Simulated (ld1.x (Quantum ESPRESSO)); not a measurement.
# PBE TM dataset for Cu (Z = 29), scalar-relativistic all-electron reference.

* Element: copper
* Generator: ld1.x (Quantum ESPRESSO) 7.5
* Type: norm-conserving Troullier–Martins (Kleinman–Bylander form)
* Functional: PBE
* Relativity: scalar-relativistic
* Frozen core: [Ne] 3s2
* Valence charge: 17
* Reference configuration: 3p6 3d10 4s1 4p0
* Partial waves: 4s (bound): rc 1.55 bohr; 3p (bound): rc 0.75 bohr; 3d (bound): rc 1.05 bohr
* Local potential: all-electron potential smoothed inside 1.30 bohr (lloc = -1)
* Core correction: none

Results:

```json
{
 "Cutoffs needed": "200 Ry and over 300 Ry (the cutoffs (Ry, on a coarse ladder) from which the occupation-weighted sum of valence levels, in a spherical-Bessel basis at the reference potential, stays within 10 and 1 mRy of its value at 400 Ry)",
 "Ghost test": "ghost state, extra bound levels that the all-electron valence spectrum of the same l lacks: s at -23.4 eV; a true bound ghost makes a file unfit for plane-wave use (spherical-Bessel basis up to 400 Ry, 20 bohr box)",
 "Largest excitation error": "-76 meV (all-electron minus pseudo) for 3p5 3d10 4s1 4p0, out of 7 test configurations"
}
```

Generation and tests took about 3.4 s on one core of a shared server CPU.
